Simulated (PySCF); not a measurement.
Compound: B(OMe2)Cl3, C₂H₆BCl₃O.
Geometry (PBE0-D3(BJ)/def2-SVP, Å), atoms numbered from 1 in this order:
```
atom  x, y, z in Å
B1     0.1742   -0.3453   -1.4751
O2     0.1738   -0.2992    0.1587
C3    -1.1030   -0.4538    0.8022
C4     0.9723    0.7264    0.7739
H5    -1.5939   -1.3098    0.3311
H6    -1.6975    0.4597    0.6568
H7    -0.9177   -0.6468    1.8659
H8     0.4905    1.7035    0.6251
H9     1.0631    0.4830    1.8396
H10    1.9502    0.7036    0.2857
Cl11   1.9223   -0.3707   -1.9599
Cl12  -0.7095    1.1751   -1.9686
Cl13  -0.6942   -1.8778   -1.9132
```

Computed at PBE0/pcSseg-1 (PySCF, non-relativistic), with Q(11B) = 0.04059 b, Q(17O) = −0.0256 b, Q(35Cl) = −0.0817 b: B1, 11B (I = 3/2): χzz = 1.293 MHz, η = 0.053; O2, 17O (I = 5/2): χzz = 12.43 MHz, η = 0.389; Cl11, 35Cl (I = 3/2): χzz = -49.40 MHz, η = 0.134; Cl12, 35Cl (I = 3/2): χzz = -47.39 MHz, η = 0.109.

(1) Find the zero-field quadrupole resonance frequencies of 11B at B1.

(2) Where would the pure quadrupole (NQR) lines of 17O at O2 fall for the rigid, isolated species?

(3) Where would the pure quadrupole (NQR) lines of 35Cl at Cl11 fall for the rigid, isolated species?

(4) Find the zero-field quadrupole resonance frequencies of 35Cl at Cl12.

(5) Apply the simplest Townes–Dailey estimate (no s hybridisation, no π bonding), ionic character = 1 − χzz/χ0, where χ0 is the coupling for one missing p electron along the bond: −109.74 MHz for 35Cl.

## Answers

(1) From ν = (|χ|/2)√(1 + η²/3): ν = 0.647 MHz (boron bonded to 3 Cl and O).

(2) From the eigenvalues of H = χ/[4I(2I − 1)] × [3Iz² − I(I + 1) + η(Ix² − Iy²)], steps between neighbouring levels, labelled as for η = 0: ±1/2↔±3/2 2.149 MHz, ±3/2↔±5/2 3.626 MHz (oxygen bonded to B and 2 C).

(3) From ν = (|χ|/2)√(1 + η²/3): ν = 24.77 MHz (chlorine bonded to B). For 37Cl the ratio of quadrupole moments, 0.7881, gives 19.52 MHz.

(4) From ν = (|χ|/2)√(1 + η²/3): ν = 23.74 MHz (chlorine bonded to B). For 37Cl the ratio of quadrupole moments, 0.7881, gives 18.71 MHz.

(5) Cl11 on B1: 1 − (-49.40)/(-109.74) = 0.55; Cl12 on B1: 1 − (-47.39)/(-109.74) = 0.57. In this model a purely covalent bond gives χ0 and a free halide ion gives zero; s hybridisation or π bonding, where present, is counted here as ionic character.

In a crystal, neighbours and librations shift these lines. The basis is small and wasn't made for field gradients, so the couplings can be 20 % off.

The PBE0/pcSseg-1 NMR shielding run behind this (13 atoms in its input) needed 58 s of wall time on one thread of AMD EPYC, with a peak memory of 1 GiB. The host was shared with other jobs.
